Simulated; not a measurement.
Species: C$_{9}$H$_{10}$O, SMILES `C=Cc1ccccc1OC` (charge 0, multiplicity 1).

Q: Give a relaxed geometry from B3LYP-D3(BJ)/def2-SVP.

A: Several could match; the one computed here: the end point of this relaxation (other conformers can exist; outside a Z-matrix the atoms follow the SMILES, hydrogens last).
Z-matrix (Å, degrees):
```
C
O 1 1.3586
C 1 1.4018 2 123.23
H 3 1.0893 1 120.56 2 -0.13
C 3 1.3973 4 119.36 1 -179.87
H 5 1.0927 3 119.34 4 -0.16
C 5 1.3957 6 120.37 3 179.78
H 7 1.0920 5 120.46 6 -0.22
C 7 1.3946 8 120.13 5 179.62
H 9 1.0918 7 119.27 8 -0.55
C 9 1.4035 10 118.74 7 179.35
C 2 1.4077 1 119.51 3 0.92
H 12 1.0981 2 106.55 1 179.54
H 12 1.1048 13 108.93 2 -120.75
H 12 1.1048 13 108.96 14 -118.43
C 11 1.4711 9 122.88 10 0.81
C 16 1.3415 11 126.74 9 9.76
H 16 1.0923 17 118.60 11 -179.46
H 17 1.0926 16 120.73 18 1.09
H 17 1.0935 19 116.51 16 179.64
```
